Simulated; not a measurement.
CH6NOSi, SMILES `C[N][SiH2]O` radical. Charge 0, multiplicity 2.

Z-matrix (Å, degrees):
```
C
N 1 1.418
H 1 1.100 2 114.2
H 1 1.103 2 108.8 3 -117.7
H 1 1.094 2 111.7 3 124.7
Si 2 1.733 1 123.5 3 42.0
O 6 1.638 2 109.9 1 -163.2
H 6 1.486 2 113.5 1 -45.3
H 6 1.492 2 105.6 1 75.7
H 7 0.959 6 116.7 2 -42.1
```

Task: List the harmonic frequencies (cm⁻¹, unscaled) at PBE0-D4/def2-TZVP. (An estimate is asked.)

Result: The calculation gave: 59, 77, 142, 210, 337, 557, 682, 716, 831, 912, 924, 956, 958, 1104, 1214, 1382, 1441, 1499, 2180, 2219, 2958, 3009, 3075, 3917.

Task: Is this a minimum?

Result: Yes, all 24 modes are real.

Task: Give the ideal-gas thermochemistry at 298.15 K and 1 bar (rigid rotor, harmonic oscillator; point group C1, symmetry number 1).

Result: Zero-point energy 187.5 kJ/mol; H(298) − E = 207.7 kJ/mol; entropy 342.2 J/(mol·K), of which translation 162.9, rotation 104.7, vibration 68.9, electronic 5.8; G(298) − E = 105.7 kJ/mol. Modes under 100 cm⁻¹ are hindered rotations or soft bends, so the harmonic entropy is rough.

Task: Rotational constants (cm⁻¹)?

Result: 0.6608, 0.1038, 0.09512.

Wall-clock times of runs on this molecule (10 atoms): PBE0-D4/def2-TZVP relaxation, 68 s; PBE0-D4/def2-TZVP vibrational analysis, 96 s. They ran on 4 threads of Arm Neoverse V2. The hosts were shared with other jobs. The program was a development build.
